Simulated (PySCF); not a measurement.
C4H14Ga2, singlet, at the geometry of the source list; BLYP/6-31G* (PySCF).

The PySCF input:
```python
from pyscf import gto, scf, dft

mol = gto.Mole()
mol.atom = '''
    Ga    1.40220000    0.01000000    0.01130000
    Ga   -1.41560000    0.01510000   -0.01860000
    H    -0.01080000    1.25940000   -0.00460000
    C     2.17890000   -0.00330000    1.88790000
    H     2.08550000   -0.99680000    2.33800000
    H     1.64900000    0.71030000    2.52730000
    H     3.23910000    0.26650000    1.88230000
    C     2.18010000   -0.00110000   -1.85930000
    H     2.59870000   -0.98350000   -2.10350000
    H     2.97740000    0.74120000   -1.97210000
    H     1.39360000    0.22480000   -2.58700000
    H    -0.01060000   -1.22040000   -0.02160000
    C    -2.15770000   -0.00350000    1.86600000
    H    -2.73730000   -0.91130000    2.06010000
    H    -2.80870000    0.85650000    2.05360000
    H    -1.32680000    0.03160000    2.57830000
    C    -2.19940000    0.00450000   -1.88880000
    H    -2.39890000   -1.02090000   -2.21870000
    H    -1.49800000    0.45930000   -2.59630000
    H    -3.14070000    0.56170000   -1.93430000
'''
mol.basis = '6-31g*'
mol.verbose = 4
mol.build()

mf = dft.RKS(mol)
mf.xc = 'blyp'
mf.grids.atom_grid = (99, 590)
mf.grids.prune = None
mf.kernel()
```

### Question
What does PySCF print? Leave out banner, timings and long lists.

### Answer

```
PySCF version 2.14.0

[INPUT] verbose = 4
[INPUT] num. atoms = 20
[INPUT] num. electrons = 100
[INPUT] charge = 0
[INPUT] spin (= nelec alpha-beta = 2S) = 0
[INPUT] symmetry False subgroup None
[INPUT] Mole.unit = angstrom
[INPUT] Symbol           X                Y                Z      unit          X                Y                Z       unit  Magmom
[INPUT]  1 Ga     1.402200000000   0.010000000000   0.011300000000 AA    2.649773971865   0.018897261246   0.021353905208 Bohr   0.0
[INPUT]  2 Ga    -1.415600000000   0.015100000000  -0.018600000000 AA   -2.675096301934   0.028534864481  -0.035148905917 Bohr   0.0
[INPUT]  3 H     -0.010800000000   1.259400000000  -0.004600000000 AA   -0.020409042145   2.379921081277  -0.008692740173 Bohr   0.0
[INPUT]  4 C      2.178900000000  -0.003300000000   1.887900000000 AA    4.117524252815  -0.006236096211   3.567613950566 Bohr   0.0
[INPUT]  5 H      2.085500000000  -0.996800000000   2.338000000000 AA    3.941023832780  -1.883679000966   4.418179679233 Bohr   0.0
[INPUT]  6 H      1.649000000000   0.710300000000   2.527300000000 AA    3.116158379408   1.342272466279   4.775904834613 Bohr   0.0
[INPUT]  7 H      3.239100000000   0.266500000000   1.882300000000 AA    6.121011890079   0.503612012197   3.557031484269 Bohr   0.0
[INPUT]  8 C      2.180100000000  -0.001100000000  -1.859300000000 AA    4.119791924164  -0.002078698737  -3.513567783404 Bohr   0.0
[INPUT]  9 H      2.598700000000  -0.983500000000  -2.103500000000 AA    4.910831279907  -1.858545643510  -3.975038903023 Bohr   0.0
[INPUT] 10 H      2.977400000000   0.741200000000  -1.972100000000 AA    5.626470563280   1.400665003528  -3.726728890255 Bohr   0.0
[INPUT] 11 H      1.393600000000   0.224800000000  -2.587000000000 AA    2.633522327194   0.424810432802  -4.888721484250 Bohr   0.0
[INPUT] 12 H     -0.010600000000  -1.220400000000  -0.021600000000 AA   -0.020031096920  -2.306221762419  -0.040818084291 Bohr   0.0
[INPUT] 13 C     -2.157700000000  -0.003500000000   1.866000000000 AA   -4.077462058974  -0.006614041436   3.526228948438 Bohr   0.0
[INPUT] 14 H     -2.737300000000  -0.911300000000   2.060100000000 AA   -5.172747320772  -1.722107417316   3.893024789216 Bohr   0.0
[INPUT] 15 H     -2.808700000000   0.856500000000   2.053600000000 AA   -5.307673766066   1.618550425690   3.880741569407 Bohr   0.0
[INPUT] 16 H     -1.326800000000   0.031600000000   2.578300000000 AA   -2.507288622073   0.059715345536   4.872280866966 Bohr   0.0
[INPUT] 17 C     -2.199400000000   0.004500000000  -1.888800000000 AA   -4.156263638368   0.008503767561  -3.569314704078 Bohr   0.0
[INPUT] 18 H     -2.398900000000  -1.020900000000  -2.218700000000 AA   -4.533264000219  -1.929221400568  -4.192735352573 Bohr   0.0
[INPUT] 19 H     -1.498000000000   0.459300000000  -2.596300000000 AA   -2.830809734598   0.867951209013  -4.906295937208 Bohr   0.0
[INPUT] 20 H     -3.140700000000   0.561700000000  -1.934300000000 AA   -5.935062839421   1.061459164168  -3.655297242746 Bohr   0.0

nuclear repulsion = 731.702779836716
number of shells = 76
number of NR pGTOs = 354
number of NR cGTOs = 148
basis = 6-31g*
ecp = {}

******** <class 'pyscf.dft.rks.RKS'> ********
method = RKS
initial guess = minao
damping factor = 0
level_shift factor = 0
DIIS = <class 'pyscf.scf.diis.CDIIS'>
diis_start_cycle = 1
diis_space = 8
diis_damp = 0
SCF conv_tol = 1e-09
SCF conv_tol_grad = None
SCF max_cycles = 50
direct_scf = True
direct_scf_tol = 1e-13
XC library pyscf.dft.libxc version 7.1.2
    S. Lehtola, C. Steigemann, M. J. T. Oliveira, and M. A. L. Marques,  SoftwareX 7, 1–5 (2018)
XC functionals = blyp
    A. D. Becke,  Phys. Rev. A 38, 3098 (1988)
    C. Lee, W. Yang, and R. G. Parr,  Phys. Rev. B 37, 785 (1988)
    B. Miehlich, A. Savin, H. Stoll, and H. Preuss,  Chem. Phys. Lett. 157, 200 (1989)
radial grids:
    Treutler-Ahlrichs [JCP 102, 346 (1995); DOI:10.1063/1.469408] (M4) radial grids

becke partition: Becke, JCP 88, 2547 (1988); DOI:10.1063/1.454033
pruning grids: None
grids dens level: 3
symmetrized grids: False
atomic radii adjust function: <function treutler_atomic_radii_adjust>
User specified grid scheme (99, 590)
small_rho_cutoff = 0
Set gradient conv threshold to 3.16228e-05
Initial guess from minao.
tot grids = 1168200
init E= -4008.64069537307
  HOMO = -0.292996259203895  LUMO = -0.0779233398704737  gap/eV = 5.85243
cycle= 1 E= -4009.69202060774  delta_E= -1.05  |g|= 1.35  |ddm|= 3.95
  HOMO = -0.143578213012685  LUMO = -0.041177771253659  gap/eV = 2.78646
cycle= 2 E= -4009.10057091655  delta_E= 0.591  |g|= 2.19  |ddm|= 2.89
  HOMO = -0.220196957271443  LUMO = -0.0214058429509851  gap/eV = 5.40938
cycle= 3 E= -4010.00439867458  delta_E= -0.904  |g|= 0.0867  |ddm|= 2.08
  HOMO = -0.225837137249842  LUMO = -0.0346940478752455  gap/eV = 5.20127
cycle= 4 E= -4010.00707503179  delta_E= -0.00268  |g|= 0.0384  |ddm|= 0.241
  HOMO = -0.223247961946037  LUMO = -0.0303087844445122  gap/eV = 5.25014
cycle= 5 E= -4010.00773203178  delta_E= -0.000657  |g|= 0.00283  |ddm|= 0.0781
  HOMO = -0.223341492417259  LUMO = -0.0303243793739774  gap/eV = 5.25226
cycle= 6 E= -4010.00773473847  delta_E= -2.71e-06  |g|= 0.00103  |ddm|= 0.00494
  HOMO = -0.223343786768656  LUMO = -0.0303427074772795  gap/eV = 5.25183
cycle= 7 E= -4010.00773496758  delta_E= -2.29e-07  |g|= 0.000529  |ddm|= 0.00157
  HOMO = -0.223351048094776  LUMO = -0.0303510247005141  gap/eV = 5.25180
cycle= 8 E= -4010.0077350492  delta_E= -8.16e-08  |g|= 6.28e-05  |ddm|= 0.000581
  HOMO = -0.223349906515815  LUMO = -0.0303492856819925  gap/eV = 5.25181
cycle= 9 E= -4010.00773505024  delta_E= -1.04e-09  |g|= 2.67e-05  |ddm|= 9.93e-05
  HOMO = -0.22334979989372  LUMO = -0.0303483768112507  gap/eV = 5.25184
cycle= 10 E= -4010.00773505045  delta_E= -2.09e-10  |g|= 4.88e-06  |ddm|= 3.38e-05
  HOMO = -0.223349893598354  LUMO = -0.0303483665990498  gap/eV = 5.25184
Extra cycle  E= -4010.00773505045  delta_E= -5.46e-12  |g|= 8.46e-06  |ddm|= 1.72e-05
converged SCF energy = -4010.00773505045
```
